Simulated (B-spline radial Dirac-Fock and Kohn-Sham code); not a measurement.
Calculated with a radial atomic solver, using relaxed Dirac-Fock hole states (ΔSCF) with Breit and QED corrections and a finite nucleus. Correlation and solid-state effects are left out.

Q: Identify the element and charge state from the binding energies below (tabulated ground configuration; the least bound level is included).

```tsv
level	binding energy (eV)
K	146482.7
L1	32065.1
L2	31139.8
L3	25339.7
M1	11456.8
M2	11047.6
N2,3	5093.5
```

A: Fm⁶⁸⁺: Z = 100 with 32 electrons, [Ar] 3d10 4s2 4p2. The hydrogen-like estimate √(E/Ry) = 103.8 for the K level lies 3.8 above Z (screening lowers it, relativity raises it); the outermost level, at 5093.5 eV, points to the charge.

Q: Identify the element and charge state from the binding energies below (tabulated ground configuration; the least bound level is included).

```
level  binding energy (eV)
    K              68978.1
   L1              13257.9
   L2              12707.7
   L3              11451.1
   M5               3257.2
   N3               1696.0
 N4,5               1531.0
```

A: Ta³⁶⁺: Z = 73 with 37 electrons, [Kr] 4d1. The hydrogen-like estimate √(E/Ry) = 71.2 for the K level lies 1.8 below Z (screening lowers it, relativity raises it); the outermost level, at 1531.0 eV, points to the charge.

Q: Identify the element and charge state from the binding energies below (tabulated ground configuration; the least bound level is included).

| level | binding energy (eV) |
| --- | --- |
| 2p1/2 | 18840.7 |
| 3s | 6644.3 |
| 3p1/2 | 6341.7 |
| 3d3/2 | 5290.8 |
| 3d5/2 | 5170.7 |
| 4s | 3131.1 |
| 4p | 2867.9 |

A: Po⁴⁹⁺: Z = 84 with 35 electrons, [Ar] 3d10 4s2 4p5.

Q: An atom or ion in its tabulated ground configuration has these computed binding energies (the last is its least bound level). Which is it?

| level | binding energy (eV) |
| --- | --- |
| L1 | 22896.7 |
| M4 | 4836.1 |
| M5 | 4658.7 |
| N2 | 2325.1 |
| N3 | 2082.2 |
| N5 | 1771.6 |
| N6,7 | 1423.8 |

A: U³⁴⁺: Z = 92 with 58 electrons, [Kr] 4d10 4f12.

Q: An atom or ion in its tabulated ground configuration has these computed binding energies (the last is its least bound level). Which is it?

```tsv
level	binding energy (eV)
L2	12417.9
L3	11162.5
M2	3731.5
M3	3452.4
M4	3053.1
N3	1493.7
N4,5	1319.8
```

A: Ta³²⁺: Z = 73 with 41 electrons, [Kr] 4d5.
